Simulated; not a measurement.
Kinetic energies: the exact non-interacting value of the Kohn-Sham orbitals and orbital-free approximations, as 100 (|E| - |E exact|)/|E exact|, negative where the magnitude is too small. Species: Ag [Kr] 4d10 5s1; Ga8+ [Ar] 3d5; Am92+ [He] 2s1; Ar [Ar]; Ba2+ [Xe]. All-electron calculation, non-relativistic Kohn-Sham, LDA (Slater exchange, Perdew-Wang correlation), spin-polarised, spherical densities, point nucleus. Program: a radial shooting solver on a logarithmic mesh with Libxc functionals. Every spin shell is full or empty, so the densities are truly spherical. Functionals are evaluated on that one density, not self-consistently.

| functional | Ag | Ga8+ | Am92+ | Ar | Ba2+ |
|---|---|---|---|---|---|
| exact (hartree) | 5191.82 | 1896.78 | 10047.4 | 524.967 | 7875.69 |
| Thomas-Fermi | -5.39 | -6.28 | -9.97 | -7.06 | -5.15 |
| von Weizsacker | -57.64 | -50.24 | -7.78 | -41.70 | -59.98 |
| TF + vW | +36.97 | +43.48 | +82.24 | +51.24 | +34.86 |
| TF + vW/9 | -0.68 | -0.75 | +0.27 | -0.59 | -0.71 |
| TF + vW/5 | +3.08 | +3.68 | +8.47 | +4.60 | +2.85 |
| LC94 | +0.07 | 0.00 | +0.08 | +0.14 | +0.03 |
| revAPBEK | +0.31 | +0.33 | +0.83 | +0.59 | +0.24 |
| Perdew 92 | -0.67 | -0.74 | +0.29 | -0.57 | -0.70 |
| Thakkar | -0.55 | -0.45 | +0.25 | -0.12 | -0.65 |
| Pearson | -0.94 | -1.24 | -4.14 | -1.43 | -0.92 |
| LKT | +19.61 | +23.80 | +54.23 | +28.99 | +18.32 |
| PG1 | +15.42 | +18.94 | +47.09 | +23.35 | +14.35 |
| Ernzerhof | -0.40 | -0.32 | +3.10 | -0.03 | -0.45 |

Timing: 5 timed runs behind this needed 0.05 to 0.2 s of wall time each (median 0.12 s), on one thread (processor not recorded).
